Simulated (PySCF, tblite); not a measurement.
Isomers of C7H11NOS, one GFN2-xTB conformer each. Single-point energies are computed at PBE0/pcSseg-1 (PySCF, gas phase, no added dispersion term), electronic only.

| SMILES | GFN2-xTB relative energy (kcal/mol) |
| --- | --- |
| C=C[C@@](C)(C#N)C[S@@](C)=O | 49.7 |
| CNc1cc(OC)sc1C | 0.0 |

Conformers: `[CH2:1]=[CH:2][C@@:3]([CH3:4])([C:5]#[N:6])[CH2:7][S@@:8]([CH3:9])=[O:10]` with C1–C2–C3–C4 2°, C2–C3–C7–S8 176°, C3–C7–S8–C9 94°; `[CH3:1][NH:2][c:3]1[cH:4][c:5]([O:6][CH3:7])[s:8][c:9]1[CH3:10]` with C1–N2–C3–C4 -29°, C4–C5–O6–C7 179°.

Q: What does PBE0/pcSseg-1 give for the same structures?

A: 
| SMILES | PBE0/pcSseg-1 E (Eh) | PBE0/pcSseg-1 (kcal/mol) | GFN2-xTB (kcal/mol) | point group |
| --- | --- | --- | --- | --- |
| CNc1cc(OC)sc1C | -800.82348 | 0.0 | 0.0 | C1 |
| C=C[C@@](C)(C#N)C[S@@](C)=O | -800.75578 | 42.5 | 49.7 | C1 |

Both levels put the same isomer lowest. As drawn, the lower has an aromatic ring and an N–H bond, which the higher lacks; the higher has a C≡N group, an S=O bond and a C=C bond outside aromatic rings, which the lower lacks.

Q: Which frontier levels, dipoles and rotational constants go with these structures?

A: 
| SMILES | HOMO (eV, PBE0/pcSseg-1) | LUMO (eV) | dipole (D) | A, B, C (MHz) |
| --- | --- | --- | --- | --- |
| CNc1cc(OC)sc1C | -5.13 | 0.47 | 0.99 | 1907, 815.0, 579.8 |
| C=C[C@@](C)(C#N)C[S@@](C)=O | -6.81 | -0.70 | 2.82 | 1823, 775.7, 639.9 |

Q: What happens when harmonic zero-point energies from GFN2-xTB frequencies are added?

A: 
```csv
SMILES,ZPE (kcal/mol),electronic (kcal/mol),with ZPE (kcal/mol)
CNc1cc(OC)sc1C,104.9,0.0,0.0
C=C[C@@](C)(C#N)C[S@@](C)=O,103.1,42.5,40.7
```

The zero-point energies span 1.8 kcal/mol. The order is unchanged.

Wall times with 21 atoms in the input: PBE0/pcSseg-1 NMR shielding in PySCF (2 runs), 51 s to 1.9 min each. They ran on one thread of AMD EPYC or Arm Neoverse V1. The hosts were shared with other jobs.
